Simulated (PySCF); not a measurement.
## CoH(CO)4: computed shieldings and shifts

CoH(CO)4, C4HCoO4, point group Cs.

Bonds: Co1-C3 1.789 Å, Co1-C5 1.777 Å, Co1-C7 1.776 Å, Co1-C9 1.776 Å, C3-O4 1.138 Å, C5-O6 1.140 Å, C7-O8 1.140 Å, C9-O10 1.140 Å. Co1 carries H2.

GIAO calculations in PySCF 2.14.0 with density-fitted response routines on the PBE0-D3(BJ)/def2-SVP structure: isolated species, non-relativistic, equivalent atoms averaged; basis pcSseg-1 (pcSseg-2 on Co).

(1) Give the isotropic shieldings (ppm) with B3LYP, PBE, PBE0.

(2) And the chemical shifts, against references computed in the same way?

(3) Which part of the shielding of Co1 depends on the functional?

(4) What couplings does PBE/pcJ-1 (pcSseg-1 on Co) (without the spin–dipole term) give?

Results:

(1) 
| atoms | environment | B3LYP | PBE | PBE0 |
| --- | --- | --- | --- | --- |
| Co1 | Co bonded to 4 C, H | -2334 | -1567 | -2416 |
| O4/O6/O8/O10 | oxygen bonded to C | -91.2 | -79.7 | -90.7 |
| C3/C5/C7/C9 | carbon bonded to Co, O | -39.7 | -25.3 | -35.5 |
| H2 | hydrogen on a Co bonded to 4 C | 40.09 | 36.99 | 40.43 |
| HOMO–LUMO gap (eV) | – | 6.07 | 4.06 | 6.63 |

(2) 
| atoms | nucleus, reference | B3LYP | PBE | PBE0 |
| --- | --- | --- | --- | --- |
| O4/O6/O8/O10 | $^{17}$O, H2O | 425.2 | 414.3 | 425.3 |
| C3/C5/C7/C9 | $^{13}$C, TMS | 218.9 | 205.3 | 219.9 |
| H2 | $^{1}$H, TMS | -8.71 | -5.79 | -9.17 |

(3) Diamagnetic: B3LYP 2170, PBE 2171, PBE0 2172 ppm; paramagnetic: B3LYP -4504, PBE -3738, PBE0 -4588 ppm. The diamagnetic part, set mainly by inner electrons, hardly moves; the paramagnetic part goes with low-lying magnetically allowed excitations and carries the spread.

(4) $^{2}J$(H2,C3) = 2.3 Hz (averaged over equivalent pairs; isotopes $^{1}$H, $^{13}$C).

The averaged C atoms aren't alike in the static structure (σ from -53 to -35 ppm); the average presumes fast exchange among these sites. Unscaled 17O shifts of doubly bonded oxygen tend to come out too high, by tens of ppm or more. Experimental scales use liquid or dissolved standards, which lie at an offset from isolated H2O (liquid H2O: subtract about 36 ppm).

Wall time of the runs with 10 atoms in the input: B3LYP/pcSseg-1 Co:pcSseg-2 NMR shielding, 1.7 min; PBE0/pcSseg-1 Co:pcSseg-2 NMR shielding, 2.9 min; PBE/pcJ-1 Co:pcSseg-1 indirect spin-spin coupling, 3.5 min; PBE/pcSseg-1 Co:pcSseg-2 NMR shielding, 7.9 min. They ran on one thread of Intel Xeon at 2.5 GHz. This isn't a like-for-like benchmark. The hosts were shared with other jobs, which can slow a run.
